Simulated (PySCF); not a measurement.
These are TPSSh-D3(BJ)/def2-TZVP // r2SCAN-D4/def2-SVP (PySCF 2.14.0) values and carry that method's errors. Isolated molecules, 0 K electronic values unless said otherwise. One relaxed conformer stands for a flexible species; it need not be the lowest. 

Reference species: [Hf(F)(OCH3)3] (neutral, multiplicity 1).

```json
{
  "HOMO–LUMO gap": "6.82 eV",
  "coordination_number": "4"
}
```

Changed species: [Hf(F)3(OCH3)] (1 of 4 F replaced by OCH3; the reference has 3 of 4 F replaced by OCH3).

Task: Give the shifts of the HOMO–LUMO gap and coordination number.

Result: the HOMO–LUMO gap goes up by 0.69 eV, to 7.51 eV; the coordination number is nearly the same.
